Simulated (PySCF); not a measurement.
## How the functional moves excitation energies

Species: furfural, C₅H₄O₂.
Structure used (PBE0-D3(BJ)/def2-SVP), in Å, numbered top down from 1:
```xyz
11
C5H4O2 angstrom
O     -2.9772    1.0494    0.2900
C     -2.3071    0.0644    0.0934
C     -0.8524    0.0786    0.0223
C      0.0690    1.0897    0.1430
C      1.3420    0.4842   -0.0240
C      1.0964   -0.8473   -0.2328
O     -0.2172   -1.0982   -0.2061
H     -2.7592   -0.9488   -0.0526
H     -0.1668    2.1348    0.3296
H      2.3174    0.9649    0.0054
H      1.7471   -1.7007   -0.4090
```

Linear-response calculations in the def2-SVPD basis (PySCF; singlets by full response, triplets Tamm–Dancoff, core orbitals frozen in the response; HF means time-dependent Hartree–Fock). 'Strongest' is the level of largest summed f among the singlets computed (10 roots, of which the last may lack a degenerate partner); it can jump between rows when another state enters that window. S1 is the lowest singlet of each run and needn't be the same state throughout; f(S1) is that of one state. The structure is a single PBE0-D3(BJ)/def2-SVP conformer in the gas phase; no vibrational or solvent corrections.

```
functional                               kind  S1 (eV)  f(S1)  strongest (eV)  T1 (eV)  HOMO (eV)  gap (eV)  ionisation energy, ΔSCF (eV)
       LDA                                LDA     3.29  0.000            4.73     2.88      -6.16      3.07                          9.67
       PBE                                GGA     3.37  0.000            4.73     2.91      -6.02      3.19                          9.36
     B3LYP  global hybrid, 20% exact exchange     3.75  0.000            4.89     3.12      -7.15      5.00                          9.36
      PBE0  global hybrid, 25% exact exchange     3.79  0.000            4.98     3.11      -7.34      5.41                          9.33
 BHandHLYP  global hybrid, 50% exact exchange     4.13  0.000            5.11     3.08      -8.15      7.25                          9.13
 CAM-B3LYP             range-separated hybrid     3.93  0.000            5.05     3.16      -8.56      7.72                          9.38
   wB97X-D             range-separated hybrid     3.94  0.000            5.07     3.24      -9.09      8.91                          9.33
   LC-wPBE             range-separated hybrid     3.98  0.000            5.24     3.18      -9.83     10.09                          9.42
        HF                       Hartree–Fock     4.66  0.001            5.28     2.77      -9.29     11.03                   not settled
```

S1 runs from 3.29 eV (LDA) to 4.66 eV (HF), a spread of 1.37 eV, while the orbital gap spreads over 8.0 eV. Along PBE (0%), B3LYP (20%), PBE0 (25%), BHandHLYP (50%), HF (100%) S1 rises with the share of exact exchange. −ε(HOMO) comes closest to its own ΔSCF ionisation energy with wB97X-D (-0.24 eV) and misses most with LDA (-3.51 eV). 'Not settled' means that the ion's SCF failed to converge or may have ended in another state than the lowest.

Cost: 9 timed runs behind this (inputs of 11 atoms) needed 13 s to 1.7 min of wall time each (median 75 s), on one thread (processor not recorded). For example: TDDFT HF/def2-SVPD, 13 s; TDDFT PBE0/def2-SVPD, 72 s; TDDFT B3LYP/def2-SVPD, 73 s; TDDFT wB97X-D/def2-SVPD, 77 s; TDDFT LC-wPBE/def2-SVPD, 85 s; TDDFT PBE/def2-SVPD, 1.7 min. Each time covers all that its run computed.
